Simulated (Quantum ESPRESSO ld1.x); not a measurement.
Fr3+, configuration [Hg] 6p4 (the NIST ground configuration). Calculated with ld1.x of Quantum ESPRESSO 7.5: scalar-relativistic Kohn-Sham, PBEsol, spin-unpolarised, spherical densities, point nucleus.

Unscreened Slater integrals over Kohn-Sham orbitals (hartree).

| integral | value |
|---|---|
| F0(6p,6p) | 0.43457 |
| F2(6p,6p) | 0.23939 |
| F0(6p,6s) | 0.47197 |
| G1(6p,6s) | 0.29793 |
| F0(6p,5d) | 0.52791 |
| F2(6p,5d) | 0.17762 |
| G1(6p,5d) | 0.058721 |
| G3(6p,5d) | 0.054076 |
| F0(6p,5p) | 0.54121 |
| F2(6p,5p) | 0.14722 |
| G0(6p,5p) | 0.025616 |
| G2(6p,5p) | 0.035185 |
| F0(6s,6s) | 0.52690 |
| F0(6s,5d) | 0.61925 |
| G2(6s,5d) | 0.11662 |
| F0(6s,5p) | 0.64026 |
| G1(6s,5p) | 0.054572 |
| F0(5d,5d) | 0.87398 |
| F2(5d,5d) | 0.46265 |
| F4(5d,5d) | 0.31308 |
| F0(5d,5p) | 0.95180 |
| F2(5d,5p) | 0.49307 |
| G1(5d,5p) | 0.61012 |
| G3(5d,5p) | 0.38315 |
| F0(5p,5p) | 1.0603 |
| F2(5p,5p) | 0.57283 |

Derived for the open shells (J is the average intra-shell exchange parameter used in DFT+U). 6p: J = F2/5 = 0.04788 hartree.

The calculation behind this took 0.74 s of wall time on one thread of Intel Xeon at 2.6 GHz. The host was shared with other jobs.
